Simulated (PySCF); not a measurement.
# Shapes and spin states of IrH4

Method: TPSS/[Ir def2-TZVP with ECP60, H def2-TZVP], scalar-relativistic core potentials, density fitting, no spin–orbit coupling, PySCF.

Relaxations began from a few typed shapes and spin states; open shells are unrestricted. The search is not exhaustive: other isomers or separated fragments can lie lower, and high-lying points may rest on an excited occupation.

Q: Order these stationary points by electronic energy, lowest first, in kJ/mol from the lowest minimum.
A. doublet C2v: Ir–H 1.547 Å (×2), Ir–H 1.644 Å (×2); H–Ir–H 96.9°, H–Ir–H 101.9° (×4), H–Ir–H 143.7°
B. quartet Cs: Ir–H 1.629 Å, Ir–H 1.639 Å (×2), Ir–H 1.653 Å; H–Ir–H 69.8° (×2), H–Ir–H 106.9° (×2), H–Ir–H 139.4°, H–Ir–H 142.0°
C. doublet D2d: Ir–H 1.596 Å (×4); H–Ir–H 85.2° (×2), H–Ir–H 122.8° (×4)
D. quartet C4v: Ir–H 1.638 Å (×4); H–Ir–H 84.3° (×4), H–Ir–H 143.1° (×2)
E. quartet D2d: Ir–H 1.642 Å (×4); H–Ir–H 95.5° (×4), H–Ir–H 143.9° (×2)
F. sextet Td: Ir–H 1.724 Å (×4); H–Ir–H 109.5° (×6)
G. quartet C2: Ir–H 1.627 Å (×2), Ir–H 1.656 Å (×2); H–Ir–H 72.8°, H–Ir–H 96.2° (×2), H–Ir–H 112.8°, H–Ir–H 141.5° (×2)

A: A (0.0), C (11.3), B (157.7), G (168.1), D (169.2), E (172.3), F (435.5).

Q: Which of them are minima?

A: By energy in kJ/mol, 0.0: minimum; 11.3: saddle point, 2 imaginary modes; 157.7: minimum; 168.1: saddle point, 1 imaginary mode; 169.2: saddle point, 2 imaginary modes; 172.3: saddle point, 2 imaginary modes; 435.5: minimum.

Formally Ir is in oxidation state +4, d5, with 1 unpaired electron (the high-spin count would be 5). The Mulliken spin on Ir is 0.58. The polar-tensor charge on Ir, 0.41, is far below the formal one.

For the lowest minimum: with open d or f shells other occupations or spin states may lie lower. No spin–orbit coupling is included, which matters more the heavier the element.

Time and hardware: 7 timed runs behind this (inputs of 5 atoms) took 18 s to 1.9 min of wall time each (median 25 s), on 2 to 4 threads of Arm Neoverse N1 (where recorded). Some hosts were shared with other jobs.
